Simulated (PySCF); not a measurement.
# MP2, SCS-MP2 and SOS-MP2 from spin components

System: H₅OSi₂, charge +1, singlet, at a GFN2-xTB geometry (a state made from the parent by changing its charge). Level: MP2/STO-3G run with PySCF. Sums are taken with unrounded values, so a last digit can differ.

PySCF was given this input:
```python
from pyscf import gto, scf, mp

mol = gto.Mole()
mol.atom = '''
    Si    1.599546   -0.377732    0.260992
    O     0.112419   -0.027970    0.013900
    Si   -1.588224    0.375492   -0.257898
    H     2.061980   -1.648276   -0.259614
    H     2.382533    0.599916    0.989292
    H    -1.457819    1.762531   -0.679354
    H    -1.935639   -0.595217   -1.285069
    H    -2.108913    0.136177    1.080226
'''
mol.basis = 'sto-3g'
mol.charge = 1
mol.spin = 0
mol.verbose = 4
mol.build()

mf = scf.RHF(mol)
mf.kernel()

pt = mp.MP2(mf, frozen=11)
pt.kernel()
print('E(MP2) = %.10f' % pt.e_tot)
mf.analyze()
```

It gave an SCF energy of -647.797954 Eh, a same-spin correlation energy of -0.019413 Eh and an opposite-spin one of -0.113369 Eh.

Question: Work out the MP2, SCS-MP2 (6/5 and 1/3) and SOS-MP2 (1.3 and 0) correlation and total energies.

Answer: MP2: -0.113369 + (-0.019413) = -0.132782 Eh, total -647.930736 Eh, as the program printed. SCS-MP2: 1.2 × (-0.113369) + (-0.019413)/3 = -0.142514 Eh, total -647.940468 Eh. SOS-MP2: 1.3 × (-0.113369) = -0.147380 Eh, total -647.945334 Eh. Opposite spins carry 85 % of the MP2 correlation; same-spin pairs are already kept apart by exchange.
